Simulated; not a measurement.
A set of 12 reactions (ligand exchange), with CCSD(T)/CBS values in kJ/mol:

```tsv
reaction	ΔE
`[BH2][GaH][SiH2]C` + `CCCO` → `BOCCC` + `C[SiH2][GaH2]`	-157.4
`[CH3][Zn][S][SiH3]` + `S[Si](Cl)(Cl)Cl` → `[CH3][Zn][S][Si](Cl)(Cl)Cl` + `[SiH3]S`	-19.9
`[CH3][AlH][Cl]` + `N[SiH3]` → `[SiH3][NH][AlH][Cl]` + CH₄	-110.6
`BN([SiH3])[SiH2]C` + `CNCF` → `BN(C)CF` + `C[SiH2]N[SiH3]`	-15.9
`COB[SiH2][SiH3]` + `[SiH3][GaH][SH]` → `[SiH3][S][GaH][SiH3]` + `COB[SiH3]`	-52.7
`F[SiH](F)[SiH](Cl)Cl` + `[CH3][AlH][OH]` → `[CH3][AlH][O][SiH](F)F` + `Cl[SiH2]Cl`	-173.6
`CB(F)O[SiH3]` + H–F → `CB(F)F` + `O[SiH3]`	-8.9
`C[Si](N)(O)[SiH3]` + `O[SiH2]S` → `[SiH3]O[SiH2]S` + `C[SiH](N)O`	-111.1
`[OH][GaH2]` + `F[SiH2]N[SiH3]` → `F[SiH2][N]([SiH3])[GaH2]` + H₂O	0.0
`[SiH3][SiH2]SCS` + `OC1=CC1` → `[SiH3]OC1=CC1` + `[SiH3]SCS`	-77.5
`O[SiH2]B(F)Cl` + `N=C=O` → `O=C=NB(F)Cl` + `O[SiH3]`	-119.1
`CC#C[SiH2]Cl` + `O[SiH](O)F` → `O[SiH](F)O[SiH2]Cl` + `C#CC`	-79.1
```

Calculated with an electronic-structure code (gas phase, PBE0-D4/def2-TZVP geometries, no zero-point term in ΔE). CBS: MP2 limit from def2 TZ/QZ plus the TZ coupled-cluster correction, frozen cores. This one scheme is used for every species. Functionals use def2-TZVPP. B3LYP here is the variant with VWN-RPA as its local correlation; programs differ in this. For Ga outer-core shells are correlated without core-valence functions, which leaves a few kJ/mol of doubt a bond. Scalar relativity is left out up to krypton. Each species was taken in one conformer, which may not be the lowest. Close contacts that the SMILES don't draw, and that count in the energies: Cl···Zn 2.90 Å in `[CH3][Zn][S][Si](Cl)(Cl)Cl`.

(1) Give the mean, mean absolute and largest difference (level minus CCSD(T)/CBS, kJ/mol) for: PBE-D4, r2SCAN-D4, PBE0-D4, B3LYP-D4, ωB97M-V, B2PLYP, PBE, B3LYP, HF/def2-TZVPP, MP2/def2-TZVPP, SCS-MP2/def2-TZVPP, CCSD(T)/def2-TZVPP, SCS-MP2/def2-QZVPP, MP2/CBS(def2). (Estimate.)

The largest T1 diagnostic in the set is 0.018, for `N=C=O` (customary mark 0.02).

CCSD(T)/CBS is a level of theory with its own doubt, and the functionals carry their triple-zeta basis error, so these figures describe this set and don't rank the functionals.

Results:

(1) The program gave:
| level | mean | mean absolute | largest |
| --- | --- | --- | --- |
| PBE-D4 | 12.4 | 13.4 | 33.4 |
| r2SCAN-D4 | 3.2 | 5.3 | 11.3 |
| PBE0-D4 | 7.6 | 8.3 | 20.3 |
| B3LYP-D4 | 0.9 | 4.0 | 8.9 |
| ωB97M-V | -0.6 | 3.1 | 9.5 |
| B2PLYP | -1.3 | 5.6 | 15.7 |
| PBE | 12.9 | 14.7 | 30.3 |
| B3LYP | 1.7 | 7.0 | 23.2 |
| HF/def2-TZVPP | -11.1 | 15.6 | -31.0 |
| MP2/def2-TZVPP | -4.0 | 5.2 | -11.7 |
| SCS-MP2/def2-TZVPP | -5.2 | 7.0 | -15.2 |
| CCSD(T)/def2-TZVPP | -0.7 | 2.3 | -4.0 |
| SCS-MP2/def2-QZVPP | -5.2 | 6.4 | -14.4 |
| MP2/CBS(def2) | -3.3 | 4.1 | -9.6 |

Wall-clock times of runs on species here (2 to 15 atoms): PBE-D4/def2-TZVPP single point (47 runs), 0.2 to 9.6 s each on 2 to 4 threads, plus one NVIDIA H100 GPU for 4 of the runs; B3LYP-D4/def2-TZVPP single point (47 runs), 0.25 to 23 s each on 2 to 4 threads, plus one NVIDIA H100 GPU for 4 of the runs; MP2/def2-QZVPP single point (36 runs), 3.6 to 34 s each on 2 to 4 threads, plus one NVIDIA H100 GPU for 3 of the runs; PBE0-D4/def2-TZVP vibrational analysis (39 runs), 0.8 s to 3.5 min each on 2 to 4 threads, plus one NVIDIA H100 GPU for 3 of the runs. They ran on various AMD EPYC, Arm Neoverse and Intel Xeon processors (where recorded). Some hosts and some GPUs were shared with other jobs. The program was a development build.
